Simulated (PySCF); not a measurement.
Species: trans-PtH(PF3)2(CN), CHF6NP2Pt (singlet state).
Structure used (PBE0-D3(BJ)/def2-SVP), in Å, numbered top down from 1:
```
atom  x, y, z in Å
Pt1    0.239   -0.038    0.022
H2     1.839   -0.255    0.017
P3     0.639    2.146    0.190
F4     2.108    2.667    0.018
F5     0.268    2.838    1.544
F6    -0.086    3.090   -0.827
C7    -1.789    0.226    0.040
N8    -2.943    0.375    0.059
P9     0.023   -2.241   -0.194
F10   -0.806   -2.998    0.897
F11    1.305   -3.144   -0.219
F12   -0.681   -2.748   -1.497
```

Theory: PySCF, PBE0-D3(BJ)/def2-SVP geometry optimisation, gas phase, def2 core potentials past Kr.

(1) Which atoms are bound to Pt1, and at what distances?

(2) List the angles at Pt1.

(3) What is the shape at Pt1?

(4) What are the other bond lengths?

(5) Give some angles away from the centre.

(6) What are the rotational constants (commonest isotopes, rigid rotor)?

## Answers

(1) 4 atoms: H2 1.614 Å, C7 2.045 Å, P9 2.224 Å, P3 2.227 Å. The nearest atom not counted as bound is N8, at 3.21 Å.

(2) 
| angle | degrees | distance of the outer atoms (Å) |
| --- | --- | --- |
| H2–Pt1–C7 | 179.6 | 3.66 |
| P3–Pt1–P9 | 175.0 | 4.45 |
| P3–Pt1–C7 | 92.9 | 3.10 |
| C7–Pt1–P9 | 91.9 | 3.07 |
| H2–Pt1–P9 | 87.9 | 2.70 |
| H2–Pt1–P3 | 87.3 | 2.69 |

(3) Square planar: angles from 87.3° to 179.6°; τ4 = (360° − α − β)/141° = 0.04 with α and β the two widest (0 for a square, 1 for a tetrahedron).

(4) P3–F4 and 5 like bonds 1.566 Å; C7–N8 1.163 Å. (A selection.)

(5) Pt1–P3–F4 119.1°, Pt1–P3–F5 117.1°, F4–P3–F5 99.8°, F5–P3–F6 100.6°, Pt1–C7–N8 179.6°, Pt1–P9–F12 116.5°.

(6) A = 1228, B = 358.0, C = 315.4 MHz: a near-prolate asymmetric top.

Point group: near C2, missed by 0.13 Å at most; the miss may be what the optimiser left on a soft mode. Charge 0, singlet. Whether it is a minimum is left open (no frequencies).

Time and hardware: the PBE0-D3(BJ)/def2-SVP geometry optimisation behind this (12 atoms in its input) needed 9.9 min (wall time) on one thread of Arm Neoverse V2, with a peak memory of 0.94 GiB. The host was shared with other jobs.
